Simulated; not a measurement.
Values are calculated unless marked as measured or tabulated.
All-electron atom: the antimony ion Sb4+ in [Kr] 4d10 5s0.5 5d0.5 (fractional occupations, a model configuration). Code: a radial shooting solver on a logarithmic mesh with Libxc functionals. Model: Dirac Kohn-Sham, PBE, spin-unpolarised, spherical densities, finite nucleus; open shells are shared between the two j in proportion to 2j + 1; Fermi nuclear charge, rms radius 4.6802 fm.

Unscreened Slater integrals over Kohn-Sham orbitals (cm^-1). Large and small components are both included. Empty in this configuration: 5p1/2.

integral          value
F0(5d5/2,5d5/2)   66625
F2(5d5/2,5d5/2)   36049
F4(5d5/2,5d5/2)   24522
F0(5d5/2,5d3/2)   66848
F2(5d5/2,5d3/2)   36169
G2(5d5/2,5d3/2)   36162
G4(5d5/2,5d3/2)   24596
F0(5d5/2,5s1/2)   77413
G2(5d5/2,5s1/2)   25711
F0(5d5/2,4d5/2)   85235
F2(5d5/2,4d5/2)   19133
F4(5d5/2,4d5/2)  8557.4
G0(5d5/2,4d5/2)  5045.7
G2(5d5/2,4d5/2)  6015.6
G4(5d5/2,4d5/2)  4876.8
F0(5d5/2,5p1/2)   75101
G3(5d5/2,5p1/2)   25752
F0(5d3/2,5d3/2)   67074
F2(5d3/2,5d3/2)   36297
F0(5d3/2,5s1/2)   77826
G2(5d3/2,5s1/2)   26440
F0(5d3/2,4d5/2)   85719
F2(5d3/2,4d5/2)   19343
G2(5d3/2,4d5/2)  5993.8
G4(5d3/2,4d5/2)  4875.2
F0(5d3/2,5p1/2)   75469
G1(5d3/2,5p1/2)   41464
F0(5s1/2,5s1/2)  101680
F0(5s1/2,4d5/2)  122710
G2(5s1/2,4d5/2)   17406
F0(5s1/2,5p1/2)   95479
G1(5s1/2,5p1/2)   65121
F0(4d5/2,4d5/2)  195560
F2(4d5/2,4d5/2)   98914
F4(4d5/2,4d5/2)   65441
F0(4d5/2,5p1/2)  111270
G3(4d5/2,5p1/2)   11239
F0(5p1/2,5p1/2)   90525

Cost: the run behind this took 0.11 s of wall time on one thread (processor not recorded).
